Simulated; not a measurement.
Trial structure: Ga(Me)(NH2), ligands placed rigidly round Ga1: linear, second arrangement.

```xyz
8

Ga     0.0588    -0.0384     0.3730
C      0.0588    -0.0384    -1.7988
H     -0.8776     0.3763    -2.1689
H      0.1527    -1.0793    -2.1019
H      0.8947     0.5410    -2.1852
N      0.0588    -0.0384     2.2720
H     -0.7273    -0.4591     2.7642
H      0.3810     0.7365     2.8457
```
Charge 0, spin multiplicity 2.

Level of theory: PBE0/def2-TZVP, unrestricted as run.

After 28 energy evaluations the energy has fallen by 33.1 kcal/mol and the intended bonds are there, in a shape that is bent, 118°. The end point (Cs): minimum.

Final geometry:
Bonds (Å): Ga1–C2 1.997, Ga1–N6 1.833, C2–H3 1.091, C2–H4 1.091, C2–H5 1.093, N6–H7 1.006, N6–H8 1.009; angles (°): C2–Ga1–N6 117.6, Ga1–C2–H3 109.9, Ga1–C2–H4 110.1, Ga1–C2–H5 109.5, H3–C2–H4 108.4, H3–C2–H5 109.5, H4–C2–H5 109.5, Ga1–N6–H7 124.2, Ga1–N6–H8 124.1, H7–N6–H8 111.7.

At the end point <S²> = 0.75. Bonds are judged by distance (1.2 times the sum of covalent radii, 1.32 for bridging hydrogen, 1.5 where pieces are held stiffly; atoms across a flat four-ring of two O, N, S or halogen bridges, and doubly bridged s-block atoms, are not joined).
